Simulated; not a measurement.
1,2-elimination

Start structure (CH$_{7}$NSSi, closed shell), relaxed at PBE0-D4/def2-TZVP:

```csv
atom,x (Å),y (Å),z (Å)
Si1,0.4974,-0.0588,-0.1471
S2,0.0198,-1.1207,-1.9649
N3,0.6147,1.6189,-0.4716
H4,-0.2010,2.1370,-0.7580
H5,1.8342,-0.4959,0.3321
C6,-0.8166,-0.3847,1.1276
H7,-0.1233,-2.3194,-1.3741
H8,1.4430,1.9809,-0.9164
H9,-0.9158,-1.4552,1.3222
H10,-0.5658,0.1157,2.0663
H11,-1.7868,-0.0177,0.7837
```

The step: CH₇NSSi ([CH3][SiH]([NH2])[SH]) → CH₅NSi ([CH3][SiH][NH]) + H₂S; bonds formed: S2–H4; bonds broken: Si1–S2, N3–H4. Computed with an electronic-structure code (basis: def2-TZVPP and def2-QZVPP); correlated methods freeze the cores. Extrapolation: Hartree–Fock as exp(−7.88 √X), correlation as X^−2.97. Energies below are by CCSD(T) at an estimated basis limit (MP2 extrapolated from triple and quadruple zeta, plus CCSD(T) − MP2 in triple zeta).

Question: What are the electronic barrier and the energy of the step, from the start structure to the end structure? (To be estimated.)

Answer: The calculation gives: Barrier 2.955 eV; step energy 2.725 eV (uphill); reverse barrier, their difference, 0.230 eV. Barrier and step energy count from the start structure, the reverse barrier from the end structure.

The saddle point: One imaginary mode of 491i cm⁻¹.
```
  pair  start (Å)  saddle (Å)  end (Å)
 S2–H4       3.48        1.43     1.34
Si1–S2       2.16        2.58     2.77
 N3–H4       1.01        1.81     3.46
```

Zero-point energy (harmonic, PBE0-D4): ZPE is 2.211 eV at the start and 2.038 eV at the saddle, so the barrier goes from 2.955 to 2.783 eV.

The T1 diagnostic stays at or below 0.016.

Labels in which every atom is bracketed show which atoms are joined, not bond orders.

For scale, one of the runs: CCSD(T)/def2-TZVPP, 244 basis functions, launched by `dft run in.yaml --threads 4 --pin off --events-out ev --progress --plain --max-ram 9574MiB`. The run took 70 s on 4 CPU threads of an Arm Neoverse V2 (shared host), with 4.6 GiB of host memory at its peak.
